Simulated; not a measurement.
F2H4OSi2, SMILES `F[SiH2]O[SiH2]F`. The species carries charge 0 and has multiplicity 1.

Z-matrix (Å, degrees):
```
Si
O 1 1.622
F 1 1.591 2 108.5
H 1 1.479 2 110.4 3 -117.5
H 1 1.475 2 108.9 3 117.2
Si 2 1.622 1 151.5 3 98.6
F 6 1.591 2 108.5 1 98.2
H 6 1.475 2 108.9 1 -144.6
H 6 1.479 2 110.4 1 -19.4
```

Problem. Give the diagnostics of a CCSD(T)/def2-TZVPP run (frozen core). (Estimate.)

Solution. The calculation gave: T1 = 0.0117, largest single amplitude 0.017, largest double 0.012, (T) share of the correlation energy 2.9 %, 9 CCSD cycles. The RHF solution is stable towards an unrestricted one. T1 lies under the customary mark of 0.02 for closed shells.
